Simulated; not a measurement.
One composition, many first guesses: Disiloxane, drawn as [SiH3]O[SiH3]. Multiplicity 1 throughout.

Each start was first relaxed at a cheaper level, as named. Atoms are numbered as in the pre-relaxed start A:

```xyz
9

Si     1.5596    -0.1620     0.0479
O      0.0505     0.2379    -0.4321
Si    -1.5515     0.2002    -0.1160
H      2.2534    -0.8558    -1.0651
H      2.3077     1.0695     0.4048
H      1.4985    -1.0607     1.2313
H     -1.8229    -0.6883     1.0453
H     -2.2677    -0.3125    -1.3099
H     -2.0274     1.5718     0.1939
```
Charge 0, spin multiplicity 1.

Calculation: frozen-core MP2/def2-TZVP, restricted.

```tsv
	start	first stationary point	final structure	point group	ΔE (kcal/mol)
A	every atom displaced at random, sigma 0.30 A; pre-relaxed with PBE0-D3(BJ)/def2-TZVP	minimum	same bonds	Cs	0.0
B	every atom displaced at random, sigma 0.10 A; pre-relaxed with PBE0-D3(BJ)/def2-TZVP	minimum	same bonds	Cs	0.0
C	positions of Si1 and O2 exchanged; pre-relaxed with PBE0-D3(BJ)/def2-TZVP	minimum	[OH2+][SiH-][SiH3]	C1	88.6
```

ΔE is the electronic energy of the final structure above the lowest one found. Bonds are judged by distance (1.2 times the sum of covalent radii, 1.32 for bridging hydrogen, 1.5 where pieces are held stiffly; atoms across a flat four-ring of two O, N, S or halogen bridges, and doubly bridged s-block atoms, are not joined). These are local relaxations, not a global search.
